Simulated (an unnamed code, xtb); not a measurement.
PBE against PBE0 for BBr3, multiplicity 1. Each level is taken at its own relaxed geometries (xtb for GFN2-xTB; the unnamed code for the rest; where no basis is named, def2-TZVP; correlated levels with the program's default frozen cores; DFT functionals carry a dispersion term only where D3 is named).

The structure compared is the lowest at PBE0 among those that both levels reach and that pass the checks made (modes over 15 cm⁻¹, clear bonding, no singlet with degenerate open orbitals and, where defined, T1 under 0.022 for singlets or 0.03 for open shells and <S²> within 0.1 of the pure value). Its geometry at PBE0:

```xyz
4

B      0.0000     0.0000     0.0000
Br    -1.5197    -1.1327    -0.0783
Br    -0.0201     1.6767    -0.8871
Br     1.5397    -0.5439     0.9654
```
Charge 0, spin multiplicity 1.

```tsv
quantity	GFN2-xTB	PBE	PBE0	MP2
mean Br–B bond (Å)	1.878	?	1.897	1.891
highest mode (cm⁻¹)	748	?	838	859
harmonic zero-point energy (kcal/mol)	3.39	?	3.79	3.89
```

### Question
Estimate the withheld PBE values from the levels shown.

### Answer

- mean Br–B bond (Å), PBE: 1.910
- highest mode (cm⁻¹), PBE: 802
- harmonic zero-point energy (kcal/mol), PBE: 3.64

PBE − PBE0: mean Br–B bond (Å) +0.013; highest mode (cm⁻¹) -35; harmonic zero-point energy (kcal/mol) -0.15.

The ab initio and DFT runs are restricted. MP2 started from a stationary point reached with PBE0/def2-TZVP. Only some starts were tried; other isomers or loose complexes may lie lower. Modes are matched by rank, not by symmetry. 

PBE0 is itself an approximate functional, so these are differences between two approximations. Differences are taken before rounding.
Bonds are judged by distance (1.2 times the sum of covalent radii, 1.32 for bridging hydrogen, 1.5 where pieces are held stiffly; atoms across a flat four-ring of two O, N, S or halogen bridges, and doubly bridged s-block atoms, are not joined).
